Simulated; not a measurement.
Reactions of C$_{2}$H$_{8}$BNO (`BNCOC`).

Calculated with an electronic-structure code (gas phase, PBE0-D4/def2-TZVP geometries, no zero-point term in ΔE). CCSD(T)/CBS adds triple-zeta CCSD(T) − MP2 to the extrapolated MP2 energy (def2 sets, frozen cores). This one scheme is used for every species. Functionals use def2-TZVPP. Elements past krypton have def2 core potentials. For Ge, Se, Te outer-core shells are correlated without core-valence functions, which leaves a few kJ/mol of doubt a bond. Scalar relativity is left out up to krypton. Each species was taken in one conformer, which may not be the lowest.

```tsv
reaction	CCSD(T)/CBS(def2) (kJ/mol)
`BNCOC` + `OC(F)[SiH3]` → `B[SiH2]C(O)F` + `COCN`	?
`BNCOC` + `C[SiH2]SS` → `C[SiH2]SSC` + `BNCO`	-55
`BNCOC` + H₂Se → `COC[SeH]` + `BN`	?
`BNCOC` + `C[Si](O)(O)O` → `BO[Si](C)(O)O` + `COCN`	10
`BNCOC` + `C=C(N)O` → `BOC(=C)N` + `COCN`	?
`BNCOC` + CH₃OH → `BOC` + `COCN`	-5
`BNCOC` + `CNCN` → `BN(C)CN` + `COCN`	-12
`BNCOC` + `C[O][Ge]([OH])([O]C)[O]C` → `C[O][Ge]([O]C)([O]C)[O]C` + `BNCO`	7
`BNCOC` + H₂Te → `BNC[TeH]` + CH₃OH	-24
`BNCOC` + H₂ → `BNC` + CH₃OH	-73
```

(1) Fill in the missing values. (Best estimate.)

Largest T1 diagnostic: 0.014, for `BOC(=C)N`.

## Answers

(1) The program gave: `BNCOC` + `OC(F)[SiH3]` → `B[SiH2]C(O)F` + `COCN`: +165.0 kJ/mol; `BNCOC` + H₂Se → `COC[SeH]` + `BN`: -10.2 kJ/mol; `BNCOC` + `C=C(N)O` → `BOC(=C)N` + `COCN`: +19.4 kJ/mol.

Wall times of runs on species here: PBE0-D4/def2-TZVP vibrational analysis (15 runs), 0.15 s to 3.6 min each. They ran on 2 to 4 threads of various AMD EPYC and Arm Neoverse processors (where recorded), plus one NVIDIA H100 GPU for one of the runs. Some shared hosts and GPUs; development build.
